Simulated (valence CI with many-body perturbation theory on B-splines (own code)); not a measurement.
## Rg LXXIX: electric-dipole lines

Level of theory: relativistic CI+MBPT: five valence electrons over a frozen Dirac-Fock core [Ar] 3d10, a basis of 9 s, 9 p, 8 d, 6 f, 3 g, 1 h functions for each j, with the one-electron correlation potential Σ1, the two-electron term Σ2, the three-electron term Σ3, Breit, model QED; selected CI, second order for the rest (own B-spline code, finite nucleus).

The last digits are not significant, and no measured levels were compared; by estimate large intervals hold to a few tenths of a per cent, small ones and those within an open d or f shell to about a per cent. Among the levels kept, up to 610 cm⁻¹ of a level comes from second order outside the variational space, and about a tenth of that is noise between levels of different J, which matters for small intervals. The start configuration was taken from a lighter ion of the sequence.

Lines 101 to 150 of 248 in falling wavelength, among levels below 1716.9 eV, chosen from the strongest by gf and those to the six lowest levels. Wavelengths and rates use the calculated energies. Electric multipoles are in the length gauge, E1 and E2 with the static RPA response of the core. Weak lines are less certain than strong ones. Lines between different terms over intervals too small for the method are left out, as are lines whose strength nearly cancels. Where a level lies close to another of its J and parity, the split of strength between their lines is uncertain. The highest levels of a list are the least certain.

Levels are named by their leading jj configuration (3d3/2^4 stands for four electrons in 3d with j = 3/2), which in mixed levels can hold well under half, so a name can repeat and another be missing. Letters in brackets count levels of one name in rising energy.

```tsv
λ vac (nm)	Upper	Lower	A (s⁻¹)	S (a.u.) with core polarisation	S without
2.870	(4s^2 4p1/2 4p3/2 4d3/2) J=5/2 [b]	(4s^2 4p1/2^2 4f5/2) J=5/2	2.35e+07	1.64e-06	1.77e-06
2.840	(4s^2 4p1/2 4p3/2 4d3/2) J=3/2 [b]	(4s^2 4p1/2^2 4f5/2) J=5/2	4.00e+08	1.81e-05	1.88e-05
2.750	(4s 4p1/2^2 4p3/2 4d5/2) J=3/2 [a]	(4s 4p1/2^2 4p3/2^2) J=3/2	8.36e+11	3.43e-02	3.56e-02
2.741	(4s 4p1/2^2 4p3/2 4d5/2) J=3/2 [a]	(4s 4p1/2^2 4p3/2^2) J=1/2	2.00e+11	8.13e-03	8.43e-03
2.712	(4s^2 4p1/2 4p3/2 4f5/2) J=5/2 [a]	(4s^2 4p1/2 4p3/2 4d3/2) J=5/2 [b]	9.63e+10	5.68e-03	5.90e-03
2.711	(4s^2 4p1/2 4d3/2 4d5/2) J=7/2 [a]	(4s^2 4p1/2 4p3/2 4d3/2) J=7/2	5.16e+11	4.06e-02	4.21e-02
2.710	(4s^2 4p1/2 4p3/2 4f5/2) J=5/2 [b]	(4s^2 4p1/2 4p3/2 4d3/2) J=3/2 [b]	4.58e+10	2.70e-03	2.80e-03
2.703	(4s^2 4p1/2 4p3/2 4d5/2) J=3/2 [a]	(4s^2 4p1/2 4p3/2^2) J=5/2	1.52e+11	5.93e-03	6.16e-03
2.692	(4s^2 4p1/2 4d3/2 4d5/2) J=5/2 [a]	(4s^2 4p1/2 4p3/2 4d3/2) J=7/2	6.77e+10	3.92e-03	4.07e-03
2.690	(4s^2 4p1/2 4d3/2 4d5/2) J=9/2	(4s^2 4p1/2 4p3/2 4d3/2) J=7/2	3.90e+11	3.75e-02	3.89e-02
2.684	(4s^2 4p1/2 4p3/2 4f5/2) J=5/2 [b]	(4s^2 4p1/2 4p3/2 4d3/2) J=5/2 [b]	5.01e+11	2.87e-02	2.98e-02
2.683	(4s^2 4p1/2 4p3/2 4d5/2) J=5/2 [a]	(4s^2 4p1/2 4p3/2^2) J=5/2	1.02e+12	5.82e-02	6.04e-02
2.655	(4s^2 4p1/2 4d3/2 4d5/2) J=7/2 [a]	(4s^2 4p1/2 4p3/2 4d3/2) J=5/2 [a]	5.29e+11	3.91e-02	4.06e-02
2.652	(4s^2 4p1/2 4p3/2 4d5/2) J=3/2 [a]	(4s^2 4p1/2 4p3/2^2) J=3/2	1.32e+12	4.86e-02	5.04e-02
2.648	(4s^2 4p1/2 4d3/2 4d5/2) J=5/2 [a]	(4s^2 4p1/2 4p3/2 4d3/2) J=3/2 [a]	4.40e+11	2.42e-02	2.52e-02
2.647	(4s 4p1/2^2 4p3/2 4d5/2) J=5/2 [a]	(4s 4p1/2^2 4p3/2^2) J=5/2	1.42e+12	7.82e-02	8.12e-02
2.646	(4s^2 4p1/2 4p3/2 4f5/2) J=3/2 [b]	(4s^2 4p1/2 4p3/2 4d3/2) J=3/2 [b]	1.06e+12	3.89e-02	4.04e-02
2.642	(4s 4p1/2^2 4p3/2 4d5/2) J=1/2	(4s 4p1/2^2 4p3/2^2) J=3/2	1.79e+11	3.26e-03	3.39e-03
2.637	(4s^2 4p1/2 4d3/2 4d5/2) J=5/2 [a]	(4s^2 4p1/2 4p3/2 4d3/2) J=5/2 [a]	1.03e+12	5.59e-02	5.80e-02
2.634	(4s 4p1/2^2 4p3/2 4d5/2) J=1/2	(4s 4p1/2^2 4p3/2^2) J=1/2	2.15e+12	3.88e-02	4.03e-02
2.632	(4s^2 4p1/2 4p3/2 4d5/2) J=5/2 [a]	(4s^2 4p1/2 4p3/2^2) J=3/2	3.75e+11	2.02e-02	2.10e-02
2.631	(4s^2 4p1/2^2 4d5/2) J=5/2	(4s^2 4p1/2^2 4p3/2) J=3/2	2.04e+12	1.10e-01	1.14e-01
2.623	(4s 4p1/2^2 4p3/2 4d5/2) J=3/2 [b]	(4s 4p1/2^2 4p3/2^2) J=3/2	2.61e+11	9.31e-03	9.66e-03
2.619	(4s^2 4p1/2 4p3/2 4f5/2) J=1/2	(4s^2 4p1/2 4p3/2 4d3/2) J=1/2 [b]	1.04e+12	1.85e-02	1.92e-02
2.619	(4s^2 4p1/2 4p3/2 4d5/2) J=3/2 [b]	(4s^2 4p1/2 4p3/2^2) J=1/2	2.04e+12	7.25e-02	7.52e-02
2.617	(4s^2 4p1/2 4d3/2 4d5/2) J=3/2 [a]	(4s^2 4p1/2 4p3/2 4d3/2) J=1/2 [a]	5.02e+11	1.77e-02	1.84e-02
2.616	(4s^2 4p1/2 4d3/2 4d5/2) J=3/2 [a]	(4s^2 4p1/2 4p3/2 4d3/2) J=3/2 [a]	1.37e+12	4.86e-02	5.05e-02
2.616	(4s^2 4p1/2 4d3/2 4d5/2) J=5/2 [b]	(4s^2 4p1/2 4p3/2 4d3/2) J=3/2 [b]	2.51e+12	1.33e-01	1.38e-01
2.614	(4s 4p1/2^2 4p3/2 4d5/2) J=3/2 [b]	(4s 4p1/2^2 4p3/2^2) J=1/2	1.70e+12	6.00e-02	6.23e-02
2.614	(4s^2 4p1/2 4d3/2 4d5/2) J=3/2 [b]	(4s^2 4p1/2 4p3/2 4d3/2) J=1/2 [b]	2.05e+12	7.24e-02	7.51e-02
2.613	(4s^2 4p1/2 4p3/2 4f5/2) J=1/2	(4s^2 4p1/2 4p3/2 4d3/2) J=3/2 [b]	2.28e+11	4.02e-03	4.17e-03
2.609	(4s^2 4p1/2 4p3/2 4d5/2) J=1/2	(4s^2 4p1/2 4p3/2^2) J=1/2	2.50e+12	4.39e-02	4.56e-02
2.605	(4s^2 4p1/2 4d3/2 4d5/2) J=3/2 [a]	(4s^2 4p1/2 4p3/2 4d3/2) J=5/2 [a]	2.56e+11	8.92e-03	9.27e-03
2.602	(4s 4p1/2^2 4p3/2 4d5/2) J=7/2 [a]	(4s 4p1/2^2 4p3/2^2) J=5/2	1.98e+12	1.37e-01	1.43e-01
2.601	(4s^2 4p1/2 4d3/2 4d5/2) J=1/2	(4s^2 4p1/2 4p3/2 4d3/2) J=1/2 [a]	1.92e+12	3.33e-02	3.46e-02
2.601	(4s^2 4p1/2 4d3/2 4d5/2) J=1/2	(4s^2 4p1/2 4p3/2 4d3/2) J=3/2 [a]	5.23e+11	9.08e-03	9.44e-03
2.599	(4s 4p1/2^2 4p3/2 4d5/2) J=5/2 [b]	(4s 4p1/2^2 4p3/2^2) J=3/2	3.36e+12	1.74e-01	1.81e-01
2.597	(4s^2 4p1/2 4p3/2 4d5/2) J=5/2 [b]	(4s^2 4p1/2 4p3/2^2) J=5/2	6.35e+11	3.29e-02	3.42e-02
2.586	(4s 4p1/2^2 4p3/2 4d5/2) J=3/2 [a]	(4s 4p1/2^2 4p3/2^2) J=5/2	3.00e+11	1.02e-02	1.06e-02
2.583	(4s^2 4p1/2 4d3/2 4d5/2) J=3/2 [b]	(4s^2 4p1/2 4p3/2 4d3/2) J=5/2 [b]	8.41e+10	2.86e-03	2.97e-03
2.578	(4s^2 4p1/2 4p3/2 4d5/2) J=7/2 [b]	(4s^2 4p1/2 4p3/2^2) J=5/2	3.57e+12	2.42e-01	2.51e-01
2.553	(4s^2 4p1/2 4p3/2 4d5/2) J=3/2 [b]	(4s^2 4p1/2 4p3/2^2) J=5/2	2.66e+11	8.73e-03	9.07e-03
2.551	(4s^2 4p1/2 4p3/2 4f5/2) J=7/2 [b]	(4s^2 4p1/2 4p3/2 4d3/2) J=7/2	1.05e+11	6.85e-03	7.11e-03
2.550	(4s^2 4p1/2 4p3/2 4d5/2) J=5/2 [b]	(4s^2 4p1/2 4p3/2^2) J=3/2	3.59e+12	1.76e-01	1.83e-01
2.544	(4s 4p1/2^2 4p3/2 4d5/2) J=7/2 [b]	(4s 4p1/2^2 4p3/2^2) J=5/2	1.41e+12	9.19e-02	9.54e-02
2.536	(4s^2 4p1/2 4d3/2 4d5/2) J=7/2 [b]	(4s^2 4p1/2 4p3/2 4d3/2) J=5/2 [b]	3.50e+12	2.25e-01	2.34e-01
2.529	(4s^2 4p1/2^2 4f5/2) J=5/2	(4s^2 4p1/2^2 4d3/2) J=3/2	1.55e+12	7.44e-02	7.72e-02
2.523	(4s^2 4p1/2 4p3/2 4f5/2) J=5/2 [a]	(4s^2 4p1/2 4p3/2 4d3/2) J=3/2 [a]	2.00e+12	9.51e-02	9.87e-02
2.512	(4s^2 4p1/2 4p3/2 4f5/2) J=7/2 [a]	(4s^2 4p1/2 4p3/2 4d3/2) J=5/2 [a]	2.51e+12	1.57e-01	1.63e-01
2.510	(4s^2 4p1/2 4p3/2 4f5/2) J=3/2 [a]	(4s^2 4p1/2 4p3/2 4d3/2) J=1/2 [a]	1.47e+12	4.58e-02	4.75e-02
```

Timing: the calculation behind this took 4.2 min of wall time on one thread of Arm Neoverse V1. The host was shared with other jobs.
